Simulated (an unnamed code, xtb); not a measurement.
Isomers of C2H12Al2N2 in order of energy

4 gas-phase structures of C2H12Al2N2, from a drawn sample of its isomers (lower ones may exist). Each was relaxed with GFN2-xTB; where two conformers were screened, the lower at r2SCAN-D4/def2-SVP is listed:

A. `[CH3][Al@H-]1[CH2][NH2+][AlH2-][NH2+]1`, a singlet
B. `[CH3][Al@@H-]1[NH2+][CH2][AlH2-][NH2+]1`, a singlet
C. `[CH3][Al@H-]1[NH2+][Al@@H-]([CH3])[NH2+]1`, a singlet
D. `C[CH2][AlH-]1[NH2+][AlH2-][NH2+]1`, a singlet

Problem. Make a reasoned guess at their ranking by r2SCAN-D4/def2-SVP single-point energy.

Solution. Calculated order at r2SCAN-D4/def2-SVP: C (0.0), D (63.5), B (163.9), A (165.5) kJ/mol. Less than 1 kcal/mol parts B and A, so the order within that pair means little.

Energies above the lowest of each column, in kJ/mol:

```csv
structure,GFN2-xTB,HF/STO-3G,r2SCAN-D4/def2-SVP
C,34.4,0.0,0.0
D,0.0,79.3,63.5
B,94.1,191.5,163.9
A,92.0,190.7,165.5
```

r2SCAN-D4/def2-SVP puts C lowest; GFN2-xTB picks D. Some further structures that were screened fall inside this span and aren't listed. Flexible structures stand in one conformer each, not always the lowest. Frequencies (GFN2-xTB) were run for D alone.

Over these structures GFN2-xTB departs from r2SCAN-D4/def2-SVP by 38.8 kJ/mol on average once a common shift is removed. The r2SCAN-D4/def2-SVP energy: about 5.3 s on a shared host (unnamed code, xtb 6.7.1).
